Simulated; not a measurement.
Reactions of CH$_{5}$BF$_{2}$Si, SMILES `C[SiH2]B(F)F`.

Program: an electronic-structure code. Geometries: PBE0-D4/def2-TZVP. ΔE: electronic, gas phase. CCSD(T)/CBS is the MP2 limit (def2-TZVPP, def2-QZVPP) plus CCSD(T) − MP2 in def2-TZVPP, frozen cores. This one scheme is used for every species. For Br outer-core shells are correlated without core-valence functions, which leaves a few kJ/mol of doubt a bond. Scalar relativity is left out up to krypton. One conformer a species, not always the lowest.

(1) Order these by ΔE at CCSD(T)/CBS, lowest first. (An estimate is asked.)
A. `C[SiH2]B(F)F` + `CCO` → `CCOB(F)F` + `C[SiH3]`
B. `C[SiH2]B(F)F` + `N[SiH3]` → `FB(F)N[SiH3]` + `C[SiH3]`
C. `C[SiH2]B(F)F` + HBr → `FB(F)Br` + `C[SiH3]`
D. `C[SiH2]B(F)F` + `CCO[SiH2]N` → `N[SiH2]B(F)F` + `CCO[SiH2]C`
E. `C[SiH2]B(F)F` + `N=C=O` → `O=C=NB(F)F` + `C[SiH3]`
F. `C[SiH2]B(F)F` + `[CH3][AlH][c]1ccccc1` → `[CH3][AlH][SiH2]C` + `FB(F)c1ccccc1`
G. `C[SiH2]B(F)F` + `C[SiH](O)Br` → `O[SiH2]B(F)F` + `C[SiH](C)Br`
H. `C[SiH2]B(F)F` + `C=C[Si](N)(O)F` → `C=C[Si](N)(F)OC` + `FB(F)[SiH3]`

Largest T1 diagnostic: 0.018, for `N=C=O`.

## Answers

(1) A (-37.3 kcal/mol), B (-32.6 kcal/mol), E (-27.8 kcal/mol), C (-20.5 kcal/mol), F (-8.7 kcal/mol), G (+3.5 kcal/mol), D (+5.5 kcal/mol), H (+23.2 kcal/mol).

Wall-clock times of runs on species here: PBE0-D4/def2-TZVP vibrational analysis (17 runs), 3.5 s to 4.2 min each. They ran on 2 to 4 threads of various AMD EPYC, Arm Neoverse and Intel Xeon processors (where recorded), plus one NVIDIA H100 GPU for one of the runs. Some shared hosts and GPUs; development build.
